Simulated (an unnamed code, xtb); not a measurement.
# Two structures of C4H9AlSi

Structure I: `C#[C][Al]([CH3])[CH2][SiH3]`, a singlet. Structure II: a singlet given by its coordinates. Both are isolated molecules in the gas phase, relaxed with PBE-D3(BJ)/def2-SVP; the shapes shown needn't be the lowest conformers.

I (Å):

```yaml
atoms:
  - { symbol: C, position_ang: [-2.2796, -1.6114, -1.1841] }
  - { symbol: C, position_ang: [-1.2943, -0.8809, -1.0477] }
  - { symbol: C, position_ang: [0.2849, 1.5648, 0.6192] }
  - { symbol: C, position_ang: [1.7244, 0.0211, -2.1062] }
  - { symbol: Al, position_ang: [0.2474, 0.2538, -0.8354] }
  - { symbol: Si, position_ang: [3.0252, -1.2172, -1.5256] }
  - { symbol: H, position_ang: [-3.1443, -2.2528, -1.3032] }
  - { symbol: H, position_ang: [1.3074, 1.9379, 0.8336] }
  - { symbol: H, position_ang: [-0.1392, 1.1473, 1.5564] }
  - { symbol: H, position_ang: [-0.3406, 2.4474, 0.3595] }
  - { symbol: H, position_ang: [2.2367, 0.9947, -2.2696] }
  - { symbol: H, position_ang: [1.3292, -0.3321, -3.0832] }
  - { symbol: H, position_ang: [3.6116, -0.7791, -0.2061] }
  - { symbol: H, position_ang: [4.1637, -1.3726, -2.5021] }
  - { symbol: H, position_ang: [2.4069, -2.5757, -1.3162] }
```

II (Å):

```yaml
atoms:
  - { symbol: C, position_ang: [-0.2956, -1.4884, 2.8527] }
  - { symbol: C, position_ang: [-0.4905, -1.3111, 1.5895] }
  - { symbol: C, position_ang: [-0.1932, -0.7010, 0.3979] }
  - { symbol: C, position_ang: [2.9680, -0.9067, 1.9259] }
  - { symbol: Al, position_ang: [1.1746, -0.1632, 2.2281] }
  - { symbol: Si, position_ang: [-1.1580, 0.7922, -0.2426] }
  - { symbol: H, position_ang: [-0.7531, -2.0431, 3.6755] }
  - { symbol: H, position_ang: [0.3877, -1.2868, -0.3422] }
  - { symbol: H, position_ang: [-2.2000, 0.3559, -1.2401] }
  - { symbol: H, position_ang: [-0.2176, 1.7359, -0.9396] }
  - { symbol: H, position_ang: [-1.8296, 1.4763, 0.9113] }
  - { symbol: H, position_ang: [0.8048, 1.3586, 2.5433] }
  - { symbol: H, position_ang: [2.9221, -1.9464, 1.5410] }
  - { symbol: H, position_ang: [3.5467, -0.2974, 1.2006] }
  - { symbol: H, position_ang: [3.5521, -0.9295, 2.8702] }
```

Close contacts (Å): C1–C2 1.29, C1–Al5 2.08, C2–C3 1.37, C2–Al5 2.12, C3–Al5 2.35, C3–Si6 1.89, C4–Al5 1.96, C1–H7 1.09, C3–H8 1.11, C4–H13 1.11, C4–H14 1.11, C4–H15 1.11, Al5–H12 1.60, Si6–H9 1.51, Si6–H10 1.50, Si6–H11 1.50.

Task: Estimate E(II) − E(I) at the level CCSD(T)/def2-SVP + ΔMP2/def2-TZVPP.

Result: Calculated at CCSD(T)/def2-SVP + ΔMP2/def2-TZVPP: E(II) − E(I) = +0.594 eV, so structure I lies lower.

How the difference moves with the method:

```csv
level,geometry,E(II) − E(I) (eV),departure from the last row (eV),"job, with rough time for the two"
PBE-D3(BJ)/def2-SVP,PBE-D3(BJ)/def2-SVP,+0.181,−0.414,"optimisation, 84 s"
HF/def2-SVP,PBE-D3(BJ)/def2-SVP,+0.878,+0.284,part of the CCSD(T) run
MP2/def2-SVP,PBE-D3(BJ)/def2-SVP,+0.545,−0.050,part of the CCSD(T) run
CCSD(T)/def2-SVP,PBE-D3(BJ)/def2-SVP,+0.522,−0.073,single point
CCSD(T)/def2-SVP + ΔMP2/def2-TZVPP,PBE-D3(BJ)/def2-SVP,+0.594,,"single point, 38 s"
```

The levels shown agree on the order. The largest departure from CCSD(T)/def2-SVP + ΔMP2/def2-TZVPP is that of PBE-D3(BJ)/def2-SVP, 0.414 eV. A small imaginary or near-zero mode remains, so no thermal terms are given. Levels run at GFN2-xTB geometries aren't shown. The last row adds to CCSD(T) the change of the MP2 difference between the two basis sets, here +0.073 eV.

The correlated steps freeze 14 core orbitals. Run with the unnamed code, xtb 6.7.1; the last row on 2 threads of Intel(R) Xeon(R) 6975P-C (Granite Rapids) on a shared host.
